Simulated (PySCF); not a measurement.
PySCF input for 4H-1,3,5-oxadiazine (C3H4N2O), SMILES C1=NCN=CO1, ωB97X/def2-TZVP. Coordinates come from a PBE0-D3(BJ)/def2-SVP optimisation. One conformer was computed; it need not be the lowest.

```python
import numpy as np
from pyscf import gto, scf, dft, lo
from pyscf.data import radii
from pyscf.prop.polarizability import rks as pol

mol = gto.M(
    atom='''
    C     0.00000000   -1.15239445   -0.63031557
    N     0.00000000   -1.23176689    0.62151869
    C    -0.00000000    0.00000000    1.38132626
    N    -0.00000000    1.23176689    0.62151868
    C     0.00000000    1.15239445   -0.63031558
    O    -0.00000000   -0.00000000   -1.37009219
    H    -0.00000000   -2.03264363   -1.28377570
    H     0.87798833    0.00000001    2.05142831
    H    -0.87798832    0.00000000    2.05142830
    H     0.00000001    2.03264364   -1.28377571
    ''',
    basis='def2-TZVP',
    charge=0,
    spin=0,
    symmetry=True,
    max_memory=1600,
    verbose=4,
)
mf = dft.RKS(mol, xc='wb97x').density_fit(auxbasis='def2-universal-jkfit')
mf.grids.level = 3
mf.conv_tol = 1e-10
mf.max_cycle = 100
mf.kernel()
mf.analyze()

dm = mf.make_rdm1()
dma, dmb = (dm[0], dm[1]) if dm.ndim == 3 else (dm / 2, dm / 2)
S, Zs, sl = mol.intor('int1e_ovlp'), mol.atom_charges(), mol.aoslice_by_atom()[:, 2:]
def atom_sum(d, blocks=sl):
    return np.array([d[p0:p1].sum() for p0, p1 in blocks])
pop = {'Mulliken': (atom_sum(np.diag(dma @ S)), atom_sum(np.diag(dmb @ S)))}
for name, c in (('lowdin', lo.orth_ao(mol, 'lowdin', pre_orth_ao=None)), ('meta_lowdin', lo.orth_ao(mol, 'meta_lowdin'))):
    c = S @ c
    pop[name] = (atom_sum(np.diag(c.T @ dma @ c)), atom_sum(np.diag(c.T @ dmb @ c)))
orbo = mf.mo_coeff[:, mf.mo_occ > 0]
c = S @ lo.vec_lowdin(lo.iao.iao(mol, orbo), S)
ref = lo.iao.reference_mol(mol).aoslice_by_atom()[:, 2:]
pop['IAO'] = (atom_sum(np.diag(c.T @ dma @ c), ref), atom_sum(np.diag(c.T @ dmb @ c), ref))
for name, (a, b) in pop.items():
    print(name, 'charges', (Zs - a - b).round(4), 'spin', (a - b).round(4))
PS, RS = (dma + dmb) @ S, (dma - dmb) @ S
mayer = np.array([[(PS[a:b, c:d] * PS[c:d, a:b].T + RS[a:b, c:d] * RS[c:d, a:b].T).sum() for c, d in sl] for a, b in sl])
c = S @ lo.orth_ao(mol, 'lowdin', pre_orth_ao=None)
wa, wb = c.T @ dma @ c, c.T @ dmb @ c
wiberg = np.array([[2 * (wa[a:b, e:f]**2 + wb[a:b, e:f]**2).sum() for e, f in sl] for a, b in sl])
for i in range(mol.natm):
    for j in range(i):
        if max(mayer[i, j], wiberg[i, j]) > 0.1:
            print(f'bond order {mol.atom_symbol(j)}{j + 1}-{mol.atom_symbol(i)}{i + 1}: Mayer {mayer[i, j]:.3f}, Wiberg (Lowdin) {wiberg[i, j]:.3f}')
# multipoles about the centre of nuclear charge
Zn = np.array([gto.charge(mol.atom_pure_symbol(i)) for i in range(mol.natm)])
O = Zn @ mol.atom_coords() / Zn.sum()
R = mol.atom_coords() - O
with mol.with_common_orig(O):
    r, rr = mol.intor('int1e_r'), mol.intor('int1e_rr').reshape(3, 3, mol.nao, mol.nao)
dip = (Zs @ R - np.einsum('xij,ij->x', r, dma + dmb)) * 2.541746473
q2 = np.einsum('a,ax,ay->xy', Zs, R, R) - np.einsum('xyij,ij->xy', rr, dma + dmb)
quad = (1.5 * q2 - 0.5 * np.trace(q2) * np.eye(3)) * 1.3450342
print('dipole / D', dip.round(4), 'traceless quadrupole (Buckingham) / D A', quad.round(4))
# charges fitted to the electrostatic potential on shells of 1.4 to 2.0 van der Waals radii
rv = radii.VDW[Zn]
leb = dft.LebedevGrid.MakeAngularGrid(50)[:, :3]
pts = np.vstack([p for s in (1.4, 1.6, 1.8, 2.0) for i in range(mol.natm) for p in [mol.atom_coord(i) + s * rv[i] * leb]
                 for p in [p[(np.linalg.norm(p[:, None] - mol.atom_coords(), axis=2) >= s * rv - 1e-6).all(1)]]])
A = 1 / np.linalg.norm(pts[:, None] - mol.atom_coords(), axis=2)
V = A @ Zs - np.hstack([np.einsum('gij,ij->g', mol.intor('int1e_grids', grids=p), dma + dmb) for p in np.array_split(pts, 40)])
n = mol.natm
esp = np.linalg.solve(np.block([[A.T @ A, np.ones((n, 1))], [np.ones((1, n)), np.zeros((1, 1))]]), np.r_[A.T @ V, mol.charge])[:n]
print('ESP charges', esp.round(4))
p = pol.Polarizability(mf)
p.max_cycle_cphf = 60
try:
    alpha = p.polarizability()
except RuntimeError as err:
    print('polarisability failed:', err)
```

It prints:

```
PySCF version 2.14.0

[INPUT] verbose = 4
[INPUT] num. atoms = 10
[INPUT] num. electrons = 44
[INPUT] charge = 0
[INPUT] spin (= nelec alpha-beta = 2S) = 0
[INPUT] symmetry True subgroup None
[INPUT] Mole.unit = angstrom
[INPUT] Symbol           X                Y                Z      unit          X                Y                Z       unit  Magmom
[INPUT]  1 C      0.000000000000  -1.152394450000  -0.630315570000 AA    0.000000000000  -2.177709897969  -1.191123799349 Bohr   0.0
[INPUT]  2 N      0.000000000000  -1.231766890000   0.621518690000 AA    0.000000000000  -2.327702071407   1.174500105398 Bohr   0.0
[INPUT]  3 C      0.000000000000   0.000000000000   1.381326260000 AA    0.000000000000   0.000000000000   2.610328320070 Bohr   0.0
[INPUT]  4 N      0.000000000000   1.231766890000   0.621518680000 AA    0.000000000000   2.327702071407   1.174500086501 Bohr   0.0
[INPUT]  5 C      0.000000000000   1.152394450000  -0.630315580000 AA    0.000000000000   2.177709897969  -1.191123818246 Bohr   0.0
[INPUT]  6 O      0.000000000000   0.000000000000  -1.370092190000 AA    0.000000000000   0.000000000000  -2.589099004506 Bohr   0.0
[INPUT]  7 H      0.000000000000  -2.032643630000  -1.283775700000 AA    0.000000000000  -3.841139769542  -2.425984478372 Bohr   0.0
[INPUT]  8 H      0.877988330000   0.000000010000   2.051428310000 AA    1.659157484264   0.000000018897   3.876637670079 Bohr   0.0
[INPUT]  9 H     -0.877988320000   0.000000000000   2.051428300000 AA   -1.659157465367   0.000000000000   3.876637651182 Bohr   0.0
[INPUT] 10 H      0.000000010000   2.032643640000  -1.283775710000 AA    0.000000018897   3.841139788439  -2.425984497269 Bohr   0.0

nuclear repulsion = 229.259815848669
point group symmetry = C2v
symmetry origin: [ 8.58966422e-10  8.58966413e-10 -3.00638253e-09]
symmetry axis x: [ 1.00000000e+00 -6.63026135e-10 -3.51540191e-10]
symmetry axis y: [-6.63026155e-10 -1.00000000e+00 -5.76762783e-08]
symmetry axis z: [ 3.51540153e-10 -5.76762784e-08  1.00000000e+00]
num. orbitals of irrep A1 = 80
num. orbitals of irrep A2 = 28
num. orbitals of irrep B1 = 40
num. orbitals of irrep B2 = 62
number of shells = 82
number of NR pGTOs = 308
number of NR cGTOs = 210
basis = def2-TZVP
ecp = {}


[settings echo left out]
init E= -302.68021875129
HOMO (B1) = -0.276029417754056  LUMO (A2) = -0.0288371986479788  gap/eV = 6.72644
cycle= 1 E= -301.342281789541  delta_E= 1.34  |g|= 0.716  |ddm|=  2.5
HOMO (B2) = -0.315815292319876  LUMO (A2) = 0.0349369512579636  gap/eV = 9.54445
cycle= 2 E= -301.359421942042  delta_E= -0.0171  |g|= 0.728  |ddm|= 0.702
HOMO (B1) = -0.365599351877168  LUMO (A2) = 0.05008416905956  gap/eV = 11.31132
cycle= 3 E= -301.45145916695  delta_E= -0.092  |g|= 0.0688  |ddm|= 0.333
HOMO (B2) = -0.359466868772863  LUMO (A2) = 0.0567240714380637  gap/eV = 11.32513
cycle= 4 E= -301.452191905014  delta_E= -0.000733  |g|= 0.0535  |ddm|= 0.0813
HOMO (B1) = -0.362419636335003  LUMO (A2) = 0.056377580018066  gap/eV = 11.39605
cycle= 5 E= -301.45276609999  delta_E= -0.000574  |g|= 0.0129  |ddm|= 0.0405
HOMO (B1) = -0.363627658801739  LUMO (A2) = 0.0560243969263727  gap/eV = 11.41931
cycle= 6 E= -301.452806323344  delta_E= -4.02e-05  |g|= 0.0041  |ddm|= 0.0169
HOMO (B1) = -0.363272197988277  LUMO (A2) = 0.0562078253658281  gap/eV = 11.41463
cycle= 7 E= -301.452811481176  delta_E= -5.16e-06  |g|= 0.00109  |ddm|= 0.00747
HOMO (B1) = -0.363290362192267  LUMO (A2) = 0.0562341007260649  gap/eV = 11.41584
cycle= 8 E= -301.452812035657  delta_E= -5.54e-07  |g|= 0.000368  |ddm|= 0.00309
HOMO (B1) = -0.363336669986552  LUMO (A2) = 0.0561933926019579  gap/eV = 11.41599
cycle= 9 E= -301.452812080803  delta_E= -4.51e-08  |g|= 8.26e-05  |ddm|= 0.000723
HOMO (B1) = -0.36332610428102  LUMO (A2) = 0.0562107255639284  gap/eV = 11.41618
cycle= 10 E= -301.452812083653  delta_E= -2.85e-09  |g|= 1.64e-05  |ddm|= 0.000171
HOMO (B1) = -0.363327708512123  LUMO (A2) = 0.0562088349385041  gap/eV = 11.41617
cycle= 11 E= -301.452812083828  delta_E= -1.75e-10  |g|= 4.92e-06  |ddm|= 6.07e-05
HOMO (B1) = -0.363327771808151  LUMO (A2) = 0.0562091252922667  gap/eV = 11.41618
cycle= 12 E= -301.452812083841  delta_E= -1.32e-11  |g|= 1.78e-06  |ddm|= 1.81e-05
HOMO (B1) = -0.36332765432519  LUMO (A2) = 0.0562091164186866  gap/eV = 11.41618
Extra cycle  E= -301.452812083842  delta_E= -6.82e-13  |g|= 1.64e-06  |ddm|= 3.5e-06
converged SCF energy = -301.452812083842
**** SCF Summaries ****
Total Energy =                        -301.452812083841991
Nuclear Repulsion Energy =             229.259815848668751
One-electron Energy =                 -862.658293996216685
Two-electron Energy =                  331.945666063705914
Two-electron Coulomb Energy =          372.082882272553150
DFT Exchange-Correlation Energy =      -40.137216208847214
HOMO-LUMO gap [eV] =                    11.416177018295867
Wave-function symmetry = A1
occupancy for each irrep:     A1   A2   B1   B2
                              11    1    3    7
[...]
pop of  1 N 2pz           1.23906
pop of  1 N 3px           0.00360
pop of  1 N 3py           0.00836
pop of  1 N 3pz           0.00581
pop of  1 N 4px           0.00011
pop of  1 N 4py           0.00036
pop of  1 N 4pz           0.00034
pop of  1 N 3dxy          0.00108
pop of  1 N 3dyz          0.00208
pop of  1 N 3dz^2         0.00439
pop of  1 N 3dxz          0.00263
pop of  1 N 3dx2-y2       0.00316
pop of  1 N 4dxy          0.00008
pop of  1 N 4dyz          0.00023
pop of  1 N 4dz^2         0.00021
pop of  1 N 4dxz          0.00010
pop of  1 N 4dx2-y2       0.00022
pop of  1 N 4f-3          0.00009
pop of  1 N 4f-2          0.00003
pop of  1 N 4f-1          0.00026
pop of  1 N 4f+0          0.00096
pop of  1 N 4f+1          0.00018
pop of  1 N 4f+2          0.00017
pop of  1 N 4f+3          0.00003
pop of  2 C 1s            1.99991
pop of  2 C 2s            0.98671
pop of  2 C 3s            0.00394
pop of  2 C 4s            0.00123
pop of  2 C 5s            0.00012
pop of  2 C 2px           1.15196
pop of  2 C 2py           0.82990
pop of  2 C 2pz           1.00651
pop of  2 C 3px           0.00337
pop of  2 C 3py           0.01175
pop of  2 C 3pz           0.00462
pop of  2 C 4px           0.00039
pop of  2 C 4py           0.00097
pop of  2 C 4pz           0.00053
pop of  2 C 3dxy          0.00104
pop of  2 C 3dyz          0.00349
pop of  2 C 3dz^2         0.00249
pop of  2 C 3dxz          0.00275
pop of  2 C 3dx2-y2       0.00278
pop of  2 C 4dxy          0.00001
pop of  2 C 4dyz          0.00009
pop of  2 C 4dz^2         0.00029
pop of  2 C 4dxz          0.00011
pop of  2 C 4dx2-y2       0.00052
pop of  2 C 4f-3          0.00008
pop of  2 C 4f-2          0.00002
pop of  2 C 4f-1          0.00013
pop of  2 C 4f+0          0.00001
pop of  2 C 4f+1          0.00017
pop of  2 C 4f+2          0.00177
pop of  2 C 4f+3          0.00005
pop of  3 N 1s            1.99993
pop of  3 N 2s            1.37945
pop of  3 N 3s            0.00952
pop of  3 N 4s            0.00059
pop of  3 N 5s            0.00004
pop of  3 N 2px           1.17332
pop of  3 N 2py           1.46536
pop of  3 N 2pz           1.23906
pop of  3 N 3px           0.00360
pop of  3 N 3py           0.00836
pop of  3 N 3pz           0.00581
pop of  3 N 4px           0.00011
pop of  3 N 4py           0.00036
pop of  3 N 4pz           0.00034
pop of  3 N 3dxy          0.00108
pop of  3 N 3dyz          0.00208
pop of  3 N 3dz^2         0.00439
pop of  3 N 3dxz          0.00263
pop of  3 N 3dx2-y2       0.00316
pop of  3 N 4dxy          0.00008
pop of  3 N 4dyz          0.00023
pop of  3 N 4dz^2         0.00021
pop of  3 N 4dxz          0.00010
pop of  3 N 4dx2-y2       0.00022
pop of  3 N 4f-3          0.00009
pop of  3 N 4f-2          0.00003
pop of  3 N 4f-1          0.00026
pop of  3 N 4f+0          0.00096
pop of  3 N 4f+1          0.00018
pop of  3 N 4f+2          0.00017
pop of  3 N 4f+3          0.00003
pop of  4 C 1s            1.99991
pop of  4 C 2s            0.94019
pop of  4 C 3s            0.00655
pop of  4 C 4s            0.00140
pop of  4 C 5s            0.00025
pop of  4 C 2px           0.91920
pop of  4 C 2py           0.90777
pop of  4 C 2pz           0.95934
pop of  4 C 3px           0.00147
pop of  4 C 3py           0.00862
pop of  4 C 3pz           0.01443
pop of  4 C 4px           0.00018
pop of  4 C 4py           0.00052
pop of  4 C 4pz           0.00138
pop of  4 C 3dxy          0.00202
pop of  4 C 3dyz          0.00419
pop of  4 C 3dz^2         0.00317
pop of  4 C 3dxz          0.00492
pop of  4 C 3dx2-y2       0.00246
pop of  4 C 4dxy          0.00000
pop of  4 C 4dyz          0.00073
pop of  4 C 4dz^2         0.00038
pop of  4 C 4dxz          0.00007
pop of  4 C 4dx2-y2       0.00012
pop of  4 C 4f-3          0.00047
pop of  4 C 4f-2          0.00007
pop of  4 C 4f-1          0.00044
pop of  4 C 4f+0          0.00098
pop of  4 C 4f+1          0.00027
pop of  4 C 4f+2          0.00083
pop of  4 C 4f+3          0.00025
pop of  5 O 1s            1.99995
pop of  5 O 2s            1.58714
pop of  5 O 3s            0.00487
pop of  5 O 4s            0.00079
pop of  5 O 5s            0.00004
pop of  5 O 2px           1.76852
pop of  5 O 2py           1.27081
pop of  5 O 2pz           1.67577
pop of  5 O 3px           0.00327
pop of  5 O 3py           0.00701
pop of  5 O 3pz           0.00380
pop of  5 O 4px           0.00069
pop of  5 O 4py           0.00048
pop of  5 O 4pz           0.00039
pop of  5 O 3dxy          0.00008
pop of  5 O 3dyz          0.00481
pop of  5 O 3dz^2         0.00226
pop of  5 O 3dxz          0.00229
pop of  5 O 3dx2-y2       0.00190
pop of  5 O 4dxy          0.00005
pop of  5 O 4dyz          0.00023
pop of  5 O 4dz^2         0.00020
pop of  5 O 4dxz          0.00010
pop of  5 O 4dx2-y2       0.00024
pop of  5 O 4f-3          0.00025
pop of  5 O 4f-2          0.00000
pop of  5 O 4f-1          0.00002
pop of  5 O 4f+0          0.00010
pop of  5 O 4f+1          0.00001
pop of  5 O 4f+2          0.00052
pop of  5 O 4f+3          0.00026
pop of  6 H 1s            0.85277
pop of  6 H 2s            0.00788
pop of  6 H 3s            0.00339
pop of  6 H 2px           0.00003
pop of  6 H 2py           0.00105
pop of  6 H 2pz           0.00047
pop of  7 H 1s            0.86333
pop of  7 H 2s            0.00564
pop of  7 H 3s            0.00262
pop of  7 H 2px           0.00064
pop of  7 H 2py           0.00015
pop of  7 H 2pz           0.00042
pop of  8 H 1s            0.86333
pop of  8 H 2s            0.00564
pop of  8 H 3s            0.00262
pop of  8 H 2px           0.00064
pop of  8 H 2py           0.00015
pop of  8 H 2pz           0.00042
pop of  9 H 1s            0.85277
pop of  9 H 2s            0.00788
pop of  9 H 3s            0.00339
pop of  9 H 2px           0.00003
pop of  9 H 2py           0.00105
pop of  9 H 2pz           0.00047
 [note: PySCF takes these on meta-Lowdin orbitals]
 ** Mulliken atomic charges  **
charge of    0C =      0.21741
charge of    1N =     -0.30174
charge of    2C =     -0.01772
charge of    3N =     -0.30174
charge of    4C =      0.21741
charge of    5O =     -0.33685
charge of    6H =      0.13441
charge of    7H =      0.12720
charge of    8H =      0.12720
charge of    9H =      0.13441
Dipole moment(X, Y, Z, Debye):  0.00000,  0.00000, -1.27146
Mulliken charges [ 0.137  -0.2974  0.0246 -0.2974  0.137  -0.2687  0.1557  0.1267  0.1267
  0.1557] spin [0. 0. 0. 0. 0. 0. 0. 0. 0. 0.]
lowdin charges [-0.3152  0.0796 -0.3277  0.0796 -0.3152  0.255   0.1378  0.1342  0.1342
  0.1378] spin [0. 0. 0. 0. 0. 0. 0. 0. 0. 0.]
meta_lowdin charges [ 0.2174 -0.3017 -0.0177 -0.3017  0.2174 -0.3368  0.1344  0.1272  0.1272
  0.1344] spin [0. 0. 0. 0. 0. 0. 0. 0. 0. 0.]
IAO charges [ 0.2153 -0.3367 -0.0519 -0.3367  0.2153 -0.3532  0.1664  0.1575  0.1575
  0.1664] spin [0. 0. 0. 0. 0. 0. 0. 0. 0. 0.]
bond order C1-N2: Mayer 2.001, Wiberg (Lowdin) 2.351
bond order C1-C3: Mayer 0.037, Wiberg (Lowdin) 0.285
bond order N2-C3: Mayer 0.960, Wiberg (Lowdin) 1.337
bond order C3-N4: Mayer 0.960, Wiberg (Lowdin) 1.337
bond order C1-C5: Mayer 0.021, Wiberg (Lowdin) 0.203
bond order C3-C5: Mayer 0.037, Wiberg (Lowdin) 0.285
bond order N4-C5: Mayer 2.001, Wiberg (Lowdin) 2.351
bond order C1-O6: Mayer 1.022, Wiberg (Lowdin) 1.548
bond order N2-O6: Mayer 0.031, Wiberg (Lowdin) 0.158
bond order N4-O6: Mayer 0.031, Wiberg (Lowdin) 0.158
bond order C5-O6: Mayer 1.022, Wiberg (Lowdin) 1.548
bond order C1-H7: Mayer 0.951, Wiberg (Lowdin) 0.870
bond order C3-H8: Mayer 0.967, Wiberg (Lowdin) 0.870
bond order C3-H9: Mayer 0.967, Wiberg (Lowdin) 0.870
bond order C5-H10: Mayer 0.951, Wiberg (Lowdin) 0.870
dipole / D [ 0.      0.     -1.2715] traceless quadrupole (Buckingham) / D A [[ 0.8229  0.      0.    ]
 [ 0.     -3.2052 -0.    ]
 [ 0.     -0.      2.3822]]
ESP charges [ 0.7409 -0.9759  1.2123 -0.9759  0.7409 -0.596   0.0423 -0.1154 -0.1154
  0.0423]
Isotropic polarizability 47.3827515501
Polarizability anisotropy 23.7107802853
```

The calculation finished and met its thresholds.

Cost: about 90 core-seconds (a rough figure).
